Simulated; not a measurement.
A set of 12 reactions (ligand exchange), with CCSD(T)/CBS values in kJ/mol:

| reaction | ΔE |
| --- | --- |
| `BC=NB` + `O[SiH2][GeH2][F]` → `BO[SiH2][GeH2][F]` + `BN=C` | -129.1 |
| `[OH][Ga]([F])[CH2][SiH3]` + H₂S → `[OH][Ga]([F])[SH]` + `C[SiH3]` | -78.3 |
| `[CH3][SnH2][SiH2]F` + NH₃ → `[CH3][SnH2][SiH2]N` + H–F | 81.8 |
| `[CH3][Al]([OH])[SH]` + `O=C/C=C\O` → `[CH3][Al-]1([OH])[O]C=CC=[O+]1` + H₂S | -136.2 |
| `[SiH3][O][Ga]([Cl])[Cl]` + CH₃OH → `C[O][Ga]([Cl])[Cl]` + `O[SiH3]` | 15.1 |
| `[NH]=[V]([F])([Cl])[Cl]` + NH₃ → `[NH]=[V]([NH2])([Cl])[Cl]` + H–F | 30.2 |
| `[SH][Ge][Cl]` + NH₃ → `[NH2][Ge][SH]` + HCl | 51.4 |
| `O[CH2][GaH2]` + `F[SiH2]N[SiH3]` → `F[SiH2][N]([SiH3])[GaH2]` + CH₃OH | -98.7 |
| `F[SiH2][InH2]` + NH₃ → `N[SiH2][InH2]` + H–F | 79.1 |
| `NCC[SiH2]F` + `N=CF` → `F/C=N/[SiH2]F` + `CCN` | -66.2 |
| `C#[C][Hf]([Cl])([Cl])[Cl]` + H–F → `C#[C][Hf]([F])([Cl])[Cl]` + HCl | -13.5 |
| `[OH][GeH2][NH][SiH](O)F` + NH₃ → `[NH2][GeH2][OH]` + `N[SiH](O)F` | 28.9 |

Program: an electronic-structure code. Geometries: PBE0-D4/def2-TZVP. ΔE: electronic, gas phase. CCSD(T)/CBS is the MP2 limit (def2-TZVPP, def2-QZVPP) plus CCSD(T) − MP2 in def2-TZVPP, frozen cores. This one scheme is used for every species. Double bonds are as drawn, so ΔE can hold a change between cis and trans. DFT in def2-TZVPP. B3LYP here is the variant with VWN-RPA as its local correlation; programs differ in this. def2 core potentials past Kr. For Ga, Ge, Hf, In, Sn, V outer-core shells are correlated without core-valence functions, which leaves a few kJ/mol of doubt a bond. Scalar relativity is left out up to krypton. One conformer a species, not always the lowest.

Q: Give the mean, mean absolute and largest difference (level minus CCSD(T)/CBS, kJ/mol) for: PBE-D4, r2SCAN-D4, ωB97X-V, PBE, r2SCAN, B3LYP, HF/def2-TZVPP, MP2/def2-TZVPP, CCSD/def2-TZVPP, CCSD(T)/def2-TZVPP, SCS-MP2/def2-QZVPP, HF/CBS(def2), MP2/CBS(def2), CCSD/CBS(def2). (An estimate is asked.)

A: the program gave:
```csv
level,mean,mean absolute,largest
PBE-D4,3.7,7.8,21.0
r2SCAN-D4,1.6,6.3,25.0
ωB97X-V,1.0,5.5,21.1
PBE,4.5,10.2,26.8
r2SCAN,1.9,7.3,26.2
B3LYP,2.2,10.2,25.0
HF/def2-TZVPP,-1.1,15.0,28.4
MP2/def2-TZVPP,-3.0,4.7,-20.8
CCSD/def2-TZVPP,-0.6,3.9,10.3
CCSD(T)/def2-TZVPP,-0.7,2.0,-4.1
SCS-MP2/def2-QZVPP,-2.0,3.2,-10.1
HF/CBS(def2),-1.2,15.9,30.1
MP2/CBS(def2),-2.3,4.5,-24.1
CCSD/CBS(def2),0.1,2.5,7.0
```

The largest T1 diagnostic in the set is 0.031, for `[NH]=[V]([F])([Cl])[Cl]` (customary mark 0.02).

CCSD(T)/CBS is a level of theory with its own doubt, and the functionals carry their triple-zeta basis error, so these figures describe this set and don't rank the functionals.

Wall times of runs on species here (2 to 15 atoms): PBE-D4/def2-TZVPP single point (38 runs), 0.2 to 14 s each on 2 to 4 threads, plus one NVIDIA H100 GPU for 3 of the runs; wB97X-V/def2-TZVPP single point (38 runs), 0.4 to 19 s each on 2 to 4 threads, plus one NVIDIA H100 GPU for 3 of the runs; MP2/def2-QZVPP single point (28 runs), 4.3 to 89 s each on 2 to 4 threads, plus one NVIDIA H100 GPU for 3 of the runs; PBE0-D4/def2-TZVP vibrational analysis (30 runs), 1.2 s to 3.9 min each on 2 to 4 threads, plus one NVIDIA H100 GPU for 2 of the runs. They ran on various AMD EPYC, Arm Neoverse and Intel Xeon processors (where recorded). Some hosts and some GPUs were shared, and the program was a development build.
